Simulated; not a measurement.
Reactions of CH$_{6}$Sn (`[CH3][SnH3]`).

Program: an electronic-structure code. Geometries: PBE0-D4/def2-TZVP. ΔE: electronic, gas phase. CCSD(T)/CBS adds triple-zeta CCSD(T) − MP2 to the extrapolated MP2 energy (def2 sets, frozen cores). This one scheme is used for every species. DFT in def2-TZVPP. def2 core potentials past Kr. For Sn outer-core shells are correlated without core-valence functions, which leaves a few kJ/mol of doubt a bond. One conformer a species, not always the lowest.

```
                                                                      reaction  B2PLYP (eV)  CCSD(T)/CBS(def2) (eV)
`[CH3][SnH3]` + `C[SiH](N)[CH2][AlH2]` → `[CH3][SnH2][CH2][AlH2]` + `C[SiH2]N`         0.15                    0.11
          `[CH3][SnH3]` + `C[NH][AlH][Cl]` → `C[NH][Al]([CH3])[Cl]` + `[SnH4]`        -0.21                   -0.16
                     `[CH3][SnH3]` + `BO[SiH2]S` → `[CH3][SnH2][SiH2]S` + `BO`         0.71                    0.62
                         `[CH3][SnH3]` + `N=C=CCF` → `F[CH2][SnH3]` + `CC=C=N`         0.27                    0.28
                                   `[CH3][SnH3]` + `CCO` → `CC[O][SnH3]` + CH₄        -0.43                   -0.41
                           `[CH3][SnH3]` + `OB(Cl)Cl` → `COB(Cl)Cl` + `[SnH4]`         0.76                    0.84
                    `[CH3][SnH3]` + `[AlH2][SiH3]` → `[SiH3][AlH][SnH3]` + CH₄        -0.76                   -0.76
                                       `[CH3][SnH3]` + H–F → `[F][SnH3]` + CH₄        -0.88                   -0.75
                                   `[CH3][SnH3]` + `C=N` → `C=[N][SnH3]` + CH₄        -0.18                   -0.13
                         `[CH3][SnH3]` + `N=C(S)CO` → `N=[C](S)[SnH3]` + `CCO`         0.30                    0.29
```

Largest T1 diagnostic: 0.015, for `N=[C](S)[SnH3]`.

Wall times of runs on species here (2 to 15 atoms): PBE0-D4/def2-TZVPP single point (26 runs), 0.15 to 6.5 s each on 2 to 4 threads; PBE0-D4/def2-TZVP relaxation (26 runs), 0.76 s to 1.8 min each on 2 to 4 threads; CCSD(T)/def2-TZVPP single point (26 runs), 0.25 s to 19 min each on 2 to 4 threads, plus one NVIDIA H100 GPU for one of the runs; PBE0-D4/def2-TZVP vibrational analysis (22 runs), 1.2 s to 5 min each on 2 to 4 threads. They ran on various AMD EPYC, Arm Neoverse and Intel Xeon processors (where recorded). Some hosts and some GPUs were shared, and the program was a development build.
